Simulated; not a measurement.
Values are calculated unless marked as measured or tabulated.
Dy II, configuration [Xe] 4f10 6s1 (the NIST ground configuration). Level of theory: scalar-relativistic Kohn-Sham, PBEsol, spin-unpolarised, spherical densities, finite nucleus; Fermi nuclear charge, rms radius 5.2218 fm (a radial shooting solver on a logarithmic mesh with Libxc functionals).

Unscreened Slater integrals over Kohn-Sham orbitals (hartree).

F0(6s,6s): 0.24316
F0(6s,4f): 0.31612
G3(6s,4f): 0.012357
F0(6s,5p): 0.30251
G1(6s,5p): 0.023719
F0(6s,5s): 0.30748
G0(6s,5s): 0.012289
F0(4f,4f): 1.0880
F2(4f,4f): 0.49986
F4(4f,4f): 0.31048
F6(4f,4f): 0.22252
F0(4f,5p): 0.69630
F2(4f,5p): 0.24029
G2(4f,5p): 0.13400
G4(4f,5p): 0.10076
F0(4f,5s): 0.79166
G3(4f,5s): 0.15512
F0(5p,5p): 0.58461
F2(5p,5p): 0.31320
F0(5p,5s): 0.63041
G1(5p,5s): 0.41776
F0(5s,5s): 0.69174

Derived for the open shells (J is the average intra-shell exchange parameter used in DFT+U). 4f: F4/F2 = 0.621, F6/F2 = 0.445, J = (286 F2 + 195 F4 + 250 F6)/6435 = 0.04027 hartree.

Cost: the calculation behind this took 0.15 s (wall time) on one thread (processor not recorded).
